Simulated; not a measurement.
Relaxation path of [Zn(Me)(OH)]+ (multiplicity 4). Method: PBE0/def2-TZVP, unrestricted.

```xyz
7

Zn     0.0791    -0.4764     0.6062
C     -0.1279     1.1090    -0.6223
H     -0.8655     1.8008    -0.2507
H     -0.4671     0.7809    -1.5619
H      0.8054     1.6238    -0.7328
O      0.2887    -2.1623     0.8828
H      0.2873    -2.6758     1.6786
```
Charge +1, spin multiplicity 4.

Energy above the end point at the optimiser's evaluations (trial steps that it rejected included):

```
evaluation | kcal/mol
        1 | ############################## 62.81
        2 | ############## 28.57
        3 | ##### 10.84
        4 | ## 3.89
        5 | # 1.59
        6 |  0.82
        7 |  0.50
        8 |  0.37
        9 |  0.39
       10 |  0.18
       11 |  0.08
       12 |  0.04
       13 |  0.00
       14 |  0.01
       15 |  0.00
       16 |  0.00
       17 |  0.00
       18 |  0.00
       19 |  0.00
       20 |  0.00
       21 |  0.00
       22 |  0.00
       23 |  0.00
       24 |  0.00
       25 |  0.00
       26 |  0.00
```

Distances along the way (Å):

```tsv
evaluation	Zn1–C2
1	2.02
6	2.65
11	2.67
16	2.66
21	2.67
26	2.66
```

Outcome: it ends as a complex of CH3 + HOZn (closest contact Zn1···C2 2.7 Å, total charge +1); minimum (C1). Which piece holds the charge and spin is not read from the run. At this level the state lies 66.3 kcal/mol above the end found at multiplicity 2. <S²> = 3.76.
